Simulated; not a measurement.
The same molecule with X = O, S, Se. PBE0-D4/def2-TZVP geometries, multiplicity 1. Each molecule was computed in one conformer, which needn't be the lowest.

Scalar relativity is left out up to krypton. Spin–orbit coupling is left out; it splits and shifts lone-pair levels of the heavy atoms by tenths of an eV.

| X | molecule | mean X–C bond length / Å | mean X–Si bond length / Å | HOMO energy (B3LYP/def2-TZVPP) / eV | HOMO–LUMO gap (PBE0/def2-TZVPP) / eV | LUMO energy (B3LYP/def2-TZVPP) / eV |
| --- | --- | --- | --- | --- | --- | --- |
| O | `CCO[SiH2]C` | 1.413 | 1.646 | -7.70 | 8.71 | 0.57 |
| Se | `CC[Se][SiH2]C` | 1.969 | 2.273 | -6.19 | 6.35 | -0.29 |

(1) Give the row for X = S, `CCS[SiH2]C`. (Estimate.)

Answers

(1) The calculation gave: 
```tsv
X	molecule	mean X–C bond length / Å	mean X–Si bond length / Å	HOMO energy (B3LYP/def2-TZVPP) / eV	HOMO–LUMO gap (PBE0/def2-TZVPP) / eV	LUMO energy (B3LYP/def2-TZVPP) / eV
S	`CCS[SiH2]C`	1.826	2.131	-6.52	6.96	-0.02
```

From O to Se the mean X–C bond length rises at each step, by 0.556 Å in all; the mean X–Si bond length rises at each step, by 0.627 Å in all; the HOMO energy (B3LYP/def2-TZVPP) rises at each step, by 1.51 eV in all; the HOMO–LUMO gap (PBE0/def2-TZVPP) falls at each step, by 2.36 eV in all; the LUMO energy (B3LYP/def2-TZVPP) falls at each step, by 0.86 eV in all. Bonds lengthen as the atom grows down the group.

Positive LUMOs are unbound, so they and the gaps depend on the basis.

B3LYP here is the variant with VWN-RPA as its local correlation; programs differ in this.

Wall-clock times of runs on species here (15 atoms): PBE0-D4/def2-TZVPP single point (3 runs), 2.1 to 8.5 s each on 2 to 4 threads, plus one NVIDIA H100 GPU for 2 of the runs; PBE0-D4/def2-TZVP relaxation (3 runs), 21 to 60 s each on 2 to 4 threads, plus one NVIDIA H100 GPU for 2 of the runs; PBE0-D4/def2-TZVP vibrational analysis, 3.4 min on 4 threads. They ran on AMD EPYC 7B13 or AMD EPYC 7R13. The hosts and some GPUs were shared with other jobs. The program was a development build.
